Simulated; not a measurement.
Basis-set extrapolation for C3H5BF2, SMILES `C=CCB(F)F` (PBE0-D4/def2-TZVP geometry, frozen core, the Gaussian-basis code of the program). Multiplicity 1, RHF reference.

```json
{"": "HF", "def2-TZVPP": "-340.339134", "def2-QZVPP": "-340.354330"}
{"": "MP2 correlation", "def2-TZVPP": "-1.079942", "def2-QZVPP": "-1.166041"}
{"": "CCSD(T) correlation", "def2-TZVPP": "-1.152781", "def2-QZVPP": "not run"}
```

Energies in hartree. Use E(X) = E(∞) + A·exp(−7.88·√X) for Hartree–Fock and E(X) = E(∞) + B·X^(−2.97) for correlation, with X = 3 and 4, and add CCSD(T) minus MP2 of the smaller set to the MP2 limit.

Task: What is the CCSD(T) energy at the basis-set limit?

Result: HF limit: -340.354330 + (-0.015196) × 0.13774 = -340.35642. MP2 limit: -1.166041 + (-0.086099) × 0.74074 = -1.22982. Higher-order term: -1.152781 − (-1.079942) = -0.07284. Total: -341.65908 hartree, 438.9 kJ/mol below CCSD(T)/def2-TZVPP.

Wall-clock times of runs on this molecule (11 atoms): PBE0-D4/def2-TZVPP single point, 1.4 s; CCSD(T)/def2-TZVPP single point, 83 s. They ran on 4 threads of AMD EPYC 9R45. The hosts were shared, so the times are rough. The program was a development build.
